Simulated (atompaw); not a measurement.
lawrencium PAW (atompaw): all-electron and pseudo phase curves

```json
{
 "Element": "lawrencium (Lr)",
 "Generator": "atompaw 4.2.0.5",
 "Type": "PAW",
 "Functional": "PBE",
 "Relativity": "scalar-relativistic",
 "Frozen core": "[Xe] 4f14",
 "Valence charge": "35",
 "Reference configuration": "5d10 5f14 6s2 6p6 6d0 7s1 7p2",
 "Partial waves": "6s (bound): rc 2.00 bohr; 7s (bound): rc 1.55 bohr; 6p (bound): rc 2.25 bohr; 7p (bound): rc 2.50 bohr; 5d (bound): rc 1.25 bohr; 6d (bound, empty): rc 1.00 bohr; 5f (bound): rc 1.55 bohr; 5f channel at 2.7 Ry: rc 1.55 bohr",
 "Local potential": "troulliermartins scheme with l = 4 at 0 Ry, radius 1.85 bohr",
 "Core correction": "smooth core density matched at 1.90 bohr",
 "Augmentation charge": "besselshape compensation charge, radius 1.85 bohr; PAW radius 2.50 bohr; waves and projectors: custom polynom2 7 10 vanderbiltortho"
}
```

The phase is arctan(r·u′/u) with u = r·R(r), unwrapped; energies in Ry, scanned from -14 to 5 Ry. A pole is an energy at which the radial function vanishes at the test radius. The pseudo phase is shifted by a multiple of π to meet the all-electron one at the reference energy, and phase errors are pseudo minus all-electron; the curves can meet again beyond the range given. Levels narrower than the energy grid can be missing from the lists of poles. Where the grid stepped over a known ghost or core level, its pole and its step of π were put in at the level’s energy.

```tsv
channel	radius (bohr)	reference energy (Ry)	poles, all-electron	poles, pseudo	unbroken range about the reference energy with phases within 0.05 rad	phase error 1 Ry above the reference energy (rad)
s	2.51	-0.56	-5.50, 3.12	-10.97, -5.50, 3.17	above -11.0	+0.001
p	2.51	-0.19	-2.19	-2.19, 1.48	below 0.6	-0.180
d	2.51	-0.31	1.12	1.12	below 4.0	-0.000
f	2.51	-1.19	-1.13	-1.13	the whole range	+0.000
```

Note: ghost state, extra bound levels that the all-electron valence spectrum of the same l lacks: s at -149.2 eV. A true bound ghost makes a file unfit for plane-wave use.

Phases in the d channel:

```
E (Ry)  all-electron  pseudo
-14.00         1.462   1.462
-13.04         1.458   1.458
-12.08         1.453   1.453
-11.12         1.449   1.449
-10.16         1.443   1.443
 -9.20         1.436   1.436
 -8.24         1.427   1.427
 -7.28         1.417   1.417
 -6.32         1.405   1.405
 -5.36         1.388   1.388
 -4.40         1.365   1.365
 -3.44         1.331   1.331
 -2.48         1.270   1.270
 -1.52         1.120   1.120
 -0.56         0.163   0.162
  0.40        -1.383  -1.383
  1.36        -1.607  -1.607
  2.32        -1.724  -1.726
  3.28        -1.869  -1.880
  4.24        -2.280  -2.382
```

The atompaw run behind this took 12 s (wall time) on one thread (processor not recorded).
